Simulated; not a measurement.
Consider the formal exchange of groups at the Si–C bond: `O[SiH](O)/C=C\[SiH2]F` + `[OH][GaH2]` → `[OH][GaH][SiH2]F` + `C=C[SiH](O)O`.

Calculated with an electronic-structure code (gas phase, PBE0-D4/def2-TZVP geometries, no zero-point term in ΔE). CCSD(T)/CBS is the MP2 limit (def2-TZVPP, def2-QZVPP) plus CCSD(T) − MP2 in def2-TZVPP, frozen cores. Functionals use def2-TZVPP. For Ga outer-core shells are correlated without core-valence functions, which leaves a few kJ/mol of doubt a bond. Scalar relativity is left out up to krypton. One conformer a species, not always the lowest.

Problem. Is it downhill or uphill in electronic energy at CCSD(T)/CBS, and by how much? (An estimate is asked.)

Solution. Computed: Nearly level: ΔE = -2.1 kJ/mol.

Problem. What do these levels give: PBE0-D4, B2PLYP, PBE, MP2/def2-TZVPP, MP2/def2-QZVPP, CCSD/CBS(def2)? (Estimate.)

Solution. The calculation gave: PBE0-D4 -5.2, B2PLYP -4.1, PBE -14.7, MP2/def2-TZVPP 5.7, MP2/def2-QZVPP 4.6, CCSD/CBS(def2) -3.6 kJ/mol.

Largest T1 diagnostic among the species: 0.015.

From PBE to PBE0 (25 % exact exchange), in def2-TZVPP and without D4, ΔE moves by +4.8 kJ/mol. In def2-TZVPP, CCSD(T) changes the Hartree–Fock value by +4.8 kJ/mol (the triples alone add +1.5 kJ/mol) and MP2 changes it by +10.4 kJ/mol. The D4 term adds +8.5 kJ/mol with B3LYP and +4.7 kJ/mol with PBE0; it sums over pairs of atoms, weighted by their polarisabilities, and B3LYP, whose exchange is more repulsive, gets the larger term.

B3LYP here is the variant with VWN-RPA as its local correlation; programs differ in this.

Wall-clock times of runs on species here (5 to 14 atoms): PBE0-D4/def2-TZVPP single point (4 runs), 1.8 to 2.5 s each on 2 to 4 threads, plus one NVIDIA H100 GPU for one of the runs; PBE0-D4/def2-TZVP vibrational analysis (3 runs), 75 s to 2.1 min each on 2 to 4 threads. They ran on AMD EPYC 7R13 or Arm Neoverse V2 (where recorded). Some hosts and some GPUs were shared with other jobs. The program was a development build.
